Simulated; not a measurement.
Problem. The table gives one normalised radial function P(r) = r R(r) of Fl in [Rn] 5f14 6d10 7s2 7p2 (r in bohr). Method: scalar-relativistic Kohn-Sham, r2SCAN, spin-unpolarised, spherical densities, finite nucleus; meta-GGA in the generalised Kohn-Sham scheme; Fermi nuclear charge, rms radius 6.1 fm (estimated from 0.836 A^(1/3) + 0.57 fm); computed with a radial shooting solver on a logarithmic mesh with Libxc functionals.

r,P
0.0005166,0.0000
0.0007172,0.0000
0.0009876,0.0000
0.001371,0.0000
0.001903,0.0000
0.002621,0.0000
0.003638,0.0000
0.005011,0.0001
0.006956,0.0002
0.009579,0.0006
0.0133,0.0018
0.01846,0.0056
0.02542,0.0160
0.03529,0.0440
0.0486,0.1087
0.06746,0.2448
0.0929,0.4627
0.129,0.7116
0.179,0.7760
0.2465,0.3970
0.3422,-0.4389
0.4713,-1.1970
0.6543,-1.3340
0.901,-0.9027
1.251,-0.3877
1.736,-0.1040
2.391,-0.0170
3.319,-0.0014
4.571,0.0000
6.346,0.0000
8.739,0.0000
12.13,0.0000

Which n and l does it have? It may be an empty orbital.

Solution. n = 5, l = 3: the number of nodes gives n - l - 1 = 1, the rise at small r (about r^(l+1), flatter next to the nucleus through relativity) gives l, and the extent must fit the shell. The curve is that of 5f. 5f: eigenvalue -100.03 eV, 1 radial node at r = 0.292 bohr, <r> = 0.672 bohr, 90 % of the charge inside 1.01 bohr.

Timing: the calculation behind this needed 0.18 s of wall time on one thread (processor not recorded).
